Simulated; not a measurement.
**Molecular dynamics of CH$_{6}$ClNO$_{2}$Si**

Input file:

```yaml
crystal:
  periodic: [false, false, false]
  atoms:
    - { symbol: "N", position_ang: [-1.090542, -0.276793, -0.97899] }
    - { symbol: C, position_ang: [-0.001258, -0.425861, 0.071319] }
    - { symbol: O, position_ang: [1.042233, -1.380777, -0.261234] }
    - { symbol: O, position_ang: [-0.64281, -0.95173, 1.261987] }
    - { symbol: Si, position_ang: [0.876474, 1.276477, 0.299117] }
    - { symbol: Cl, position_ang: [-0.506089, 2.597394, 1.16435] }
    - { symbol: H, position_ang: [-0.612283, 0.06912, -1.853998] }
    - { symbol: H, position_ang: [-1.360778, -1.265638, -1.240134] }
    - { symbol: H, position_ang: [0.626125, -2.244721, 0.092014] }
    - { symbol: H, position_ang: [-1.53533, -0.460573, 1.242794] }
    - { symbol: H, position_ang: [1.996061, 1.169151, 1.206774] }
    - { symbol: H, position_ang: [1.285296, 1.838851, -0.969999] }
basis:
  gaussian: { orbitals: STO-3G }
hamiltonian:
  xc: pbe0
  dispersion: d4
md:
  timestep: 1.0
  n_steps: 266
  ensemble: nve
  temperature: 200.0
  initial_velocities: maxwell_boltzmann
  seed: 488528
  masses: [{ species: H, mass: 3.016 }]
scf:
  lower_state_search: "off"
```

Run as:

```bash
$ dft run input.yaml --threads 1 --pin off --max-ram 2048MiB --backend cpu --events-out ev --progress --plain --runs-dir out
```

It starts from a relaxed structure.

Output, in part (one step line in 9, the closing report, with atoms numbered from 0):

```
md step     0: t =     0.00 fs  T =   200.0 K  F+E_penalty+E_count = -26789.38393451 eV  E_kin = 0.258520 eV  conserved = -26789.12541451 eV  (13 SCF iters)
md step     9: t =     9.00 fs  T =   123.3 K  F+E_penalty+E_count = -26789.28358171 eV  E_kin = 0.159325 eV  conserved = -26789.12425714 eV  (19 SCF iters)
md step    18: t =    18.00 fs  T =   125.9 K  F+E_penalty+E_count = -26789.28648478 eV  E_kin = 0.162707 eV  conserved = -26789.12377729 eV  (19 SCF iters)
md step    27: t =    27.00 fs  T =   105.6 K  F+E_penalty+E_count = -26789.26049967 eV  E_kin = 0.136460 eV  conserved = -26789.12403994 eV  (19 SCF iters)
md step    36: t =    36.00 fs  T =   114.7 K  F+E_penalty+E_count = -26789.27271878 eV  E_kin = 0.148240 eV  conserved = -26789.12447883 eV  (19 SCF iters)
md step    45: t =    45.00 fs  T =    60.0 K  F+E_penalty+E_count = -26789.20102813 eV  E_kin = 0.077540 eV  conserved = -26789.12348847 eV  (19 SCF iters)
md step    54: t =    54.00 fs  T =    94.0 K  F+E_penalty+E_count = -26789.24525036 eV  E_kin = 0.121454 eV  conserved = -26789.12379657 eV  (19 SCF iters)
md step    63: t =    63.00 fs  T =    87.9 K  F+E_penalty+E_count = -26789.23793655 eV  E_kin = 0.113640 eV  conserved = -26789.12429700 eV  (19 SCF iters)
md step    72: t =    72.00 fs  T =   118.9 K  F+E_penalty+E_count = -26789.27835188 eV  E_kin = 0.153640 eV  conserved = -26789.12471186 eV  (19 SCF iters)
md step    81: t =    81.00 fs  T =    69.9 K  F+E_penalty+E_count = -26789.21438255 eV  E_kin = 0.090417 eV  conserved = -26789.12396573 eV  (18 SCF iters)
md step    90: t =    90.00 fs  T =   115.0 K  F+E_penalty+E_count = -26789.27309982 eV  E_kin = 0.148684 eV  conserved = -26789.12441626 eV  (19 SCF iters)
md step    99: t =    99.00 fs  T =    76.3 K  F+E_penalty+E_count = -26789.22294991 eV  E_kin = 0.098622 eV  conserved = -26789.12432765 eV  (19 SCF iters)
md step   108: t =   108.00 fs  T =    78.0 K  F+E_penalty+E_count = -26789.22521109 eV  E_kin = 0.100841 eV  conserved = -26789.12437033 eV  (19 SCF iters)
md step   117: t =   117.00 fs  T =    44.9 K  F+E_penalty+E_count = -26789.18162258 eV  E_kin = 0.058015 eV  conserved = -26789.12360804 eV  (13 SCF iters)
md step   126: t =   126.00 fs  T =    76.5 K  F+E_penalty+E_count = -26789.22264963 eV  E_kin = 0.098851 eV  conserved = -26789.12379889 eV  (19 SCF iters)
md step   135: t =   135.00 fs  T =    41.5 K  F+E_penalty+E_count = -26789.17748914 eV  E_kin = 0.053686 eV  conserved = -26789.12380289 eV  (19 SCF iters)
md step   144: t =   144.00 fs  T =    99.3 K  F+E_penalty+E_count = -26789.25278643 eV  E_kin = 0.128301 eV  conserved = -26789.12448498 eV  (19 SCF iters)
md step   153: t =   153.00 fs  T =    79.9 K  F+E_penalty+E_count = -26789.22733678 eV  E_kin = 0.103301 eV  conserved = -26789.12403590 eV  (19 SCF iters)
md step   162: t =   162.00 fs  T =   114.7 K  F+E_penalty+E_count = -26789.27253234 eV  E_kin = 0.148210 eV  conserved = -26789.12432192 eV  (18 SCF iters)
md step   171: t =   171.00 fs  T =   102.8 K  F+E_penalty+E_count = -26789.25736682 eV  E_kin = 0.132817 eV  conserved = -26789.12454994 eV  (19 SCF iters)
md step   180: t =   180.00 fs  T =   132.4 K  F+E_penalty+E_count = -26789.29593931 eV  E_kin = 0.171201 eV  conserved = -26789.12473825 eV  (19 SCF iters)
md step   189: t =   189.00 fs  T =    89.8 K  F+E_penalty+E_count = -26789.23970747 eV  E_kin = 0.116090 eV  conserved = -26789.12361767 eV  (19 SCF iters)
md step   198: t =   198.00 fs  T =   107.8 K  F+E_penalty+E_count = -26789.26328335 eV  E_kin = 0.139371 eV  conserved = -26789.12391229 eV  (19 SCF iters)
md step   207: t =   207.00 fs  T =    81.3 K  F+E_penalty+E_count = -26789.22919802 eV  E_kin = 0.105091 eV  conserved = -26789.12410677 eV  (19 SCF iters)
md step   216: t =   216.00 fs  T =   115.4 K  F+E_penalty+E_count = -26789.27335807 eV  E_kin = 0.149172 eV  conserved = -26789.12418619 eV  (18 SCF iters)
md step   225: t =   225.00 fs  T =    79.2 K  F+E_penalty+E_count = -26789.22586717 eV  E_kin = 0.102337 eV  conserved = -26789.12353010 eV  (19 SCF iters)
md step   234: t =   234.00 fs  T =   126.8 K  F+E_penalty+E_count = -26789.28821716 eV  E_kin = 0.163864 eV  conserved = -26789.12435341 eV  (19 SCF iters)
md step   243: t =   243.00 fs  T =   123.5 K  F+E_penalty+E_count = -26789.28421180 eV  E_kin = 0.159609 eV  conserved = -26789.12460248 eV  (19 SCF iters)
md step   252: t =   252.00 fs  T =   152.3 K  F+E_penalty+E_count = -26789.32141791 eV  E_kin = 0.196812 eV  conserved = -26789.12460615 eV  (19 SCF iters)
md step   261: t =   261.00 fs  T =   121.0 K  F+E_penalty+E_count = -26789.28036075 eV  E_kin = 0.156389 eV  conserved = -26789.12397219 eV  (19 SCF iters)
md step   266: t =   266.00 fs  T =   135.6 K  F+E_penalty+E_count = -26789.29937000 eV  E_kin = 0.175245 eV  conserved = -26789.12412514 eV  (19 SCF iters)
Total energy: -26789.29938867 eV, -984.4885940942 hartree
Atom 0 at    -1.069980    -0.218820    -0.979040 Å, force    -0.072446    -0.276806    -0.061272 eV/Å
Atom 1 at     0.012890    -0.428117     0.081905 Å, force     0.103492     1.052568    -0.627586 eV/Å
Atom 2 at     1.007620    -1.402730    -0.234234 Å, force     0.607192    -0.626206    -0.257246 eV/Å
Atom 3 at    -0.614713    -0.858042     1.284382 Å, force     0.119519    -0.944469     0.622145 eV/Å
Atom 4 at     0.907744     1.293898     0.264422 Å, force     0.465675    -0.700677     1.091308 eV/Å
Atom 5 at    -0.549975     2.497592     1.151557 Å, force    -0.209830     0.237141     0.128192 eV/Å
Atom 6 at    -0.539601    -0.006732    -1.871025 Å, force    -0.139747    -0.133675     0.071843 eV/Å
Atom 7 at    -1.493110    -1.180164    -1.167070 Å, force     0.257896     0.333987     0.050868 eV/Å
Atom 8 at     0.554655    -2.287427     0.010726 Å, force    -0.070830     0.225188     0.024539 eV/Å
Atom 9 at    -1.340064    -0.178676     1.404347 Å, force    -0.683495     0.595677     0.109166 eV/Å
Atom 10 at     2.024555     1.222932     1.231029 Å, force    -0.541023     0.034827    -0.610274 eV/Å
Atom 11 at     1.300033     1.906310    -0.961053 Å, force     0.163597     0.202446    -0.541683 eV/Å
Dipole moment:     0.250256    -0.453926    -0.378100 e Å
```

All steps were run. The conserved energy stayed within 0.18 meV per atom of its start (net change 0.11 meV per atom), so the integration is sound. The temperature averaged 0.52 of the 200 K drawn at the start: a run that starts near a minimum puts about half its kinetic energy into the potential. A run of 0.27 ps of so small a system gives no equilibrium averages. Limits of this set-up: minimal basis.

The same pairs are bonded in the first frame and the last. Pairs count as bonded within 1.25 times the sum of covalent radii (0.12 Å more for H–H).

Last frame:

```xyz
12
Properties=species:S:1:pos:R:3
N -1.070 -0.219 -0.979
C 0.013 -0.428 0.082
O 1.008 -1.403 -0.234
O -0.615 -0.858 1.284
Si 0.908 1.294 0.264
Cl -0.550 2.498 1.152
H -0.540 -0.007 -1.871
H -1.493 -1.180 -1.167
H 0.555 -2.287 0.011
H -1.340 -0.179 1.404
H 2.025 1.223 1.231
H 1.300 1.906 -0.961
```

Run time: 11 min on 1 thread of Arm Neoverse V1, on a shared host, peak memory 0.1 GiB.
